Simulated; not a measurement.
Reactions of H7OPSi2 (`OP[SiH2][SiH3]`).

Calculated with an electronic-structure code (gas phase, PBE0-D4/def2-TZVP geometries, no zero-point term in ΔE). CCSD(T)/CBS adds triple-zeta CCSD(T) − MP2 to the extrapolated MP2 energy (def2 sets, frozen cores). This one scheme is used for every species. DFT in def2-TZVPP. B3LYP here is the variant with VWN-RPA as its local correlation; programs differ in this. def2 core potentials past Kr. For Br, Ga, In, Sb, Se outer-core shells are correlated without core-valence functions, which leaves a few kJ/mol of doubt a bond. Scalar relativity is left out up to krypton. One conformer a species, not always the lowest. Close contacts that the SMILES don't draw, and that count in the energies: Ga···O 2.19 Å in `OP[SiH2][GaH2]`.

```
                                                                           reaction  MP2/CBS(def2) (kcal/mol)  B3LYP-D4 (kcal/mol)  ωB97X-V (kcal/mol)
                      `OP[SiH2][SiH3]` + `CC[SiH3]` → `CC[SiH2]PO` + `[SiH3][SiH3]`                      -0.3                 -0.4                -0.6
      `OP[SiH2][SiH3]` + `[SiH3]C[CH2][GaH2]` → `[SiH3]CC[SiH3]` + `OP[SiH2][GaH2]`                     -12.5                -13.1               -13.0
            `OP[SiH2][SiH3]` + `O[SiH2][SiH3]` → `O[SiH2]PO` + `[SiH3][SiH2][SiH3]`                      -3.7                 -3.4                -3.7
                          `OP[SiH2][SiH3]` + `CB(O)S` → `OPS` + `CB(O)[SiH2][SiH3]`                      16.4                 15.2                15.9
         `OP[SiH2][SiH3]` + `N[SiH2][SbH2]` → `O[PH][SbH2]` + `N[SiH2][SiH2][SiH3]`                       3.3                  1.4                 2.5
                                  `OP[SiH2][SiH3]` + `OO` → `OPO` + `O[SiH2][SiH3]`                    -112.8               -103.4              -104.0
`OP[SiH2][SiH3]` + `[OH][Al]([OH])[SeH]` → `[OH][Al]([OH])[SiH3]` + `OP[SiH2][SeH]`                      11.6                 10.8                10.9
             `OP[SiH2][SiH3]` + `[OH][InH][Br]` → `[SiH3][O][InH][Br]` + `OP[SiH3]`                     -25.9                -23.9               -23.9
```

Problem. Give the CCSD(T)/CBS values in the same order. (Best estimate.)

Solution. The program gave: -0.3, -12.4, -3.6, 15.8, 2.6, -107.0, 11.4, -24.4 kcal/mol.

Largest T1 diagnostic: 0.014, for `OP[SiH2][GaH2]`.

Wall-clock times of runs on species here (4 to 14 atoms): PBE0-D4/def2-TZVPP single point (24 runs), 0.45 to 13 s each on 2 to 4 threads; wB97X-V/def2-TZVPP single point (24 runs), 1.2 to 27 s each on 2 to 4 threads; PBE0-D4/def2-TZVP relaxation (24 runs), 6 s to 2 min each on 2 to 4 threads, plus one NVIDIA H100 GPU for one of the runs; PBE0-D4/def2-TZVP vibrational analysis (19 runs), 4 s to 5.1 min each on 2 to 4 threads, plus one NVIDIA H100 GPU for one of the runs. They ran on various AMD EPYC, Arm Neoverse and Intel Xeon processors (where recorded). Some hosts and some GPUs were shared, so the times are rough. The program was a development build.
